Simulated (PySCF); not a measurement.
C5H6OS, SMILES OCc1cccs1, singlet, GFN2-xTB optimised geometry.

```
13

O     -1.68    -2.30    -1.37
C     -1.45    -1.85    -0.06
C     -0.54    -0.67     0.00
C      0.82    -0.67     0.00
C      1.38     0.63     0.00
C      0.43     1.60    -0.01
S     -1.16     0.95    -0.01
H     -0.83    -2.48    -1.79
H     -2.44    -1.59     0.34
H     -1.03    -2.66     0.56
H      1.42    -1.57     0.01
H      2.44     0.83     0.01
H      0.56     2.66    -0.01
```

Density from PBE0/def2-TZVP run with PySCF at that geometry.

Minimum of the electron density along straight lines between bonded atoms, close to the bond critical point (lines longer than 1.1 times the sum of covalent radii, or with two minima, are not listed):

| bond | length / Å | ρ at the minimum / e bohr⁻³ | ∇²ρ there / e bohr⁻⁵ | position (fraction from the first atom) |
|---|---|---|---|---|
| O1–C2 | 1.412 | 0.265 | -0.61 | 0.64 |
| C2–C3 | 1.496 | 0.265 | -0.71 | 0.48 |
| C3–C4 | 1.362 | 0.332 | -0.97 | 0.51 |
| C4–C5 | 1.412 | 0.304 | -0.87 | 0.50 |
| C5–C6 | 1.357 | 0.335 | -0.99 | 0.49 |
| C3–S7 | 1.731 | 0.213 | -0.43 | 0.48 |
| C6–S7 | 1.718 | 0.217 | -0.45 | 0.48 |
| O1–H8 | 0.964 | 0.362 | -2.45 | 0.80 |
| C2–H9 | 1.092 | 0.287 | -1.03 | 0.65 |
| C2–H10 | 1.101 | 0.280 | -0.98 | 0.65 |
| C4–H11 | 1.076 | 0.287 | -1.03 | 0.65 |
| C5–H12 | 1.075 | 0.289 | -1.04 | 0.65 |
| C6–H13 | 1.072 | 0.291 | -1.06 | 0.65 |
